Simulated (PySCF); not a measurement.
One of the candidates below gave these computed data.

All candidates are C2H8O3Si2.

- NMR, other nuclei: isotropic shieldings of nuclei other than C and H, by class: -173 (1 O), 100 (1 O), 341 (1 O), 400 (1 Si), 421 (1 Si) ppm [GIAO PBE0/pcSseg-1]
- Polarisability: 89.6 au [B3LYP/def2-SVPD]
- 1H NMR: chemical shifts (computed TMS as zero) by class: 6.72 (1 H), 5.00 (2 H), 4.52 (2 H), 3.96 (3 H) ppm [GIAO PBE0/pcSseg-1]
- UV, strongest line: among the 8 lowest singlet transitions: S5 at 6.74 eV (184 nm, f = 0.089) [TDDFT B3LYP/def2-SVPD]
- Dipole: 1.08 D [B3LYP/def2-SVPD]
- Rotational structure: rotational constants A, B, C: 3.784, 0.798, 0.702 GHz [GFN2-xTB]
- 13C NMR: chemical shifts (computed TMS as zero) by class: 188.2 (1 C), 53.4 (1 C) ppm [GIAO PBE0/pcSseg-1]

Gas-phase values; electronic properties from PySCF, density fitting. Levels stand in brackets. One conformer (not necessarily the lowest) at the GFN2-xTB geometry, without solvent, vibrations or thermal averaging. NMR values are class means; diastereotopic atoms form classes of their own.

Problem. Which candidate is it?
A. `O=CCO[SiH2]O[SiH3]`
B. `O[Si@@H]1CC[Si@H](O)O1`
C. `O=C(C[SiH2]O)O[SiH3]`
D. `O=C(O)[SiH2]OC[SiH3]`
E. `O=COC[SiH2][SiH2]O`

Solution. D. It is `O=C(O)[SiH2]OC[SiH3]`. Numbering: `[O:1]=[C:2]([OH:3])[SiH2:4][O:5][CH2:6][SiH3:7]`. Its formula, C2H8O3Si2, gives 1 degree of unsaturation: 0 rings and 1 π bond in the structure found. 2 carbons fall into 2 classes; from least to most shielded: carbonyl carbon [C2] (188.2 ppm), sp3 carbon bound to oxygen [C6] (53.4 ppm). Hydrogen classes from least to most shielded: 1 H on an acid hydroxyl oxygen, O3 (6.72 ppm), 2 H on an oxygen-bound silicon, Si4 (5.00 ppm), 2 H on an sp3 carbon bound to oxygen, C6 (4.52 ppm, a mean of values up to 1.2 ppm apart in this geometry), 3 H on an SiH3 silicon, Si7 (3.96 ppm). The other shieldings belong to: -173 ppm, acid carbonyl oxygen [O1]; 100 ppm, acid hydroxyl oxygen [O3]; 341 ppm, silyl ether oxygen [O5]; 400 ppm, oxygen-bound silicon [Si4]; 421 ppm, SiH3 silicon [Si7]. The optimised geometry has point group C1 and is an asymmetric top.

The others, at the same levels:
- `O=COC[SiH2][SiH2]O` fails: its computed 13C shifts are 169.8 (1 C), 55.1 (1 C) ppm, 1H shifts are 7.88 (1 H), 5.67 (2 H), 4.28 (2 H), 3.87 (2 H), 0.37 (1 H) ppm and strongest line among the 8 lowest singlet transitions is S2 at 6.16 eV (201 nm, f = 0.022) (against S5 at 6.74 eV).
- `O=CCO[SiH2]O[SiH3]` fails: its computed 13C shifts are 208.3 (1 C), 76.5 (1 C) ppm, 1H shifts are 9.96 (1 H), 5.15 (2 H), 5.05 (3 H), 5.01 (2 H) ppm and static isotropic polarisability is 82.9 au (against 89.6 au).
- `O=C(C[SiH2]O)O[SiH3]` fails: its computed 13C shifts are 183.2 (1 C), 27.6 (1 C) ppm, 1H shifts are 5.05 (2 H), 4.79 (3 H), 3.54 (1 H), 2.17 (2 H) ppm and strongest line among the 8 lowest singlet transitions is S4 at 7.20 eV (172 nm, f = 0.203) (against S5 at 6.74 eV).
- `O[Si@@H]1CC[Si@H](O)O1` fails: it has 1 carbon class against 2; its computed 13C shifts are 10.8 (2 C) ppm, 1H shifts are 4.89 (2 H), 2.13 (2 H), 0.91 (2 H), 0.75 (2 H) ppm and strongest line among the 8 lowest singlet transitions is S8 at 7.95 eV (156 nm, f = 0.040) (against S5 at 6.74 eV).

Each candidate is one conformer, not necessarily the lowest. Dipoles, sizes and rotational constants follow the conformer. The torsions of the flexible species, by atom-mapped SMILES:
- `[O:1]=[C:2]([OH:3])[SiH2:4][O:5][CH2:6][SiH3:7]`: O1–C2–Si4–O5 -21°, C2–Si4–O5–C6 49°, Si4–O5–C6–Si7 -158°, H–O3–C2–O1 0°
- `[O:1]=[CH:2][CH2:3][O:4][SiH2:5][O:6][SiH3:7]`: O1–C2–C3–O4 -1°, C2–C3–O4–Si5 20°, C3–O4–Si5–O6 53°, O4–Si5–O6–Si7 -79°
- `[O:1]=[C:2]([CH2:3][SiH2:4][OH:5])[O:6][SiH3:7]`: O1–C2–C3–Si4 -66°, C2–C3–Si4–O5 47°, O1–C2–O6–Si7 1°, H–O5–Si4–C3 -17°

The conformers of `O=COC[SiH2][SiH2]O` and `O[Si@@H]1CC[Si@H](O)O1` aren't listed.

Wall time of the runs with 15 atoms in the input: PBE0/pcSseg-1 NMR shielding (5 runs), 23 to 52 s each; TDDFT B3LYP/def2-SVPD (5 runs), 43 s to 1.7 min each. They ran on one thread of Arm Neoverse N1 or Arm Neoverse V1. This isn't a like-for-like benchmark. The hosts were shared with other jobs, which can slow a run.
